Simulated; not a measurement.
Reactions of `C=C(N)CO`.

Calculated with an electronic-structure code (gas phase, PBE0-D4/def2-TZVP geometries, no zero-point term in ΔE). CBS: MP2 limit from def2 TZ/QZ plus the TZ coupled-cluster correction, frozen cores. This one scheme is used for every species, atoms too. For atomizations the MP2-based limit and the directly extrapolated one differ by several kJ/mol either way, and by 10 to 25 for some Ge, Se and Sn compounds, so smaller differences from it don't rank the levels. DFT in def2-TZVPP. No spin–orbit coupling; open shells (•) take unrestricted orbitals. Spin–orbit coupling would lower the free atoms: a little for C, O. Elements past krypton have def2 core potentials. Bonds to Br, I, Se, Sn are less sure, by a few kJ/mol each and by 10 to 20 or more in all where they break to atoms, as the def2 sets lack core-valence functions. Scalar relativity is left out up to krypton. Each species was taken in one conformer, which may not be the lowest.

| reaction | CCSD(T)/CBS(def2) (kJ/mol) |
| --- | --- |
| `C=C(N)CO` + HBr → `C=C(N)CBr` + H₂O | -44 |
| `C=C(N)CO` → `C=C(N)OC` | 16 |
| `C=C(N)CO` → `COCC=N` | 56 |
| `C=C(N)CO` + H₂Se → `C=C([SeH])CO` + NH₃ | -3 |
| `C=C(N)CO` → 3 C• + 7 H• + N• + O• | 4736 |
| `C=C(N)CO` + `[F][SnH3]` → `C=[C](N)[SnH2][F]` + CH₃OH | -8 |
| `C=C(N)CO` + HI → `C=C(N)CI` + H₂O | ? |
| `C=C(N)CO` + H₂ → `C=CCO` + NH₃ | -60 |
| `C=C(N)CO` → `C/N=C/OC` | ? |
| `C=C(N)CO` → `C=C(O)NC` | ? |

(1) Fill in the missing values. (Best estimate.)

Largest T1 diagnostic: 0.014, for `[F][SnH3]`.

Results:

(1) The calculation gave: `C=C(N)CO` + HI → `C=C(N)CI` + H₂O: -58.9 kJ/mol; `C=C(N)CO` → `C/N=C/OC`: +14.2 kJ/mol; `C=C(N)CO` → `C=C(O)NC`: -1.8 kJ/mol.

Wall times of runs on species here (2 to 12 atoms): PBE0-D4/def2-TZVPP single point (18 runs), 0.05 to 4.9 s each; PBE0-D4/def2-TZVP relaxation (18 runs), 0.15 s to 1.7 min each; PBE0-D4/def2-TZVP vibrational analysis (14 runs), 0.15 s to 3.7 min each; CCSD(T)/def2-TZVPP single point (18 runs), 0.1 s to 5.3 min each. They ran on 2 to 4 threads of various AMD EPYC, Arm Neoverse and Intel Xeon processors (where recorded). Some hosts were shared, so the times are rough. The program was a development build.
